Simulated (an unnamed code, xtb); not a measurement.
One start, two levels: Cl4HSi2 (intended: SMILES Cl[Si](Cl)[SiH](Cl)Cl), all coordinates scaled by 1.25.

```xyz
7

Cl     1.7647     1.1766    -2.8181
Si     0.2982     1.5358    -0.7674
Cl    -1.9051     2.4667    -1.6376
Si    -0.0368    -0.9040     0.7468
Cl     2.1849    -1.3537     1.8686
Cl    -1.7520    -0.3931     2.5372
H     -0.5541    -2.5284     0.0706
```
Charge 0, spin multiplicity 2.

With GFN2-xTB as run in xtb the first stationary point (minimum) lies 107.0 kcal/mol below the start; the intended bonds are there; point group Cs.

### Question
What does PBE0/def2-TZVP, unrestricted in the unnamed code give from the same start?

### Answer
The same connectivity: the first stationary point (minimum) lies 138.5 kcal/mol below the start; the intended bonds are there; point group Cs.
Distances (Å): Cl1–Si2 2.055, Si2–Cl3 2.055, Si2–Si4 2.357, Si4–Cl5 2.043, Si4–Cl6 2.043, Si4–H7 1.480; angles (°): Cl1–Si2–Cl3 109.1, Cl1–Si2–Si4 108.6, Cl3–Si2–Si4 108.6, Si2–Si4–Cl5 107.5, Si2–Si4–Cl6 107.5, Si2–Si4–H7 115.0, Cl5–Si4–Cl6 110.3, Cl5–Si4–H7 108.3, Cl6–Si4–H7 108.3. GFN2-xTB: This xTB method has no spin polarisation; the multiplicity only sets the occupations.
PBE0: <S²> = 0.75. Bonds are judged by distance (1.2 times the sum of covalent radii, 1.32 for bridging hydrogen, 1.5 where pieces are held stiffly; atoms across a flat four-ring of two O, N, S or halogen bridges, and doubly bridged s-block atoms, are not joined).
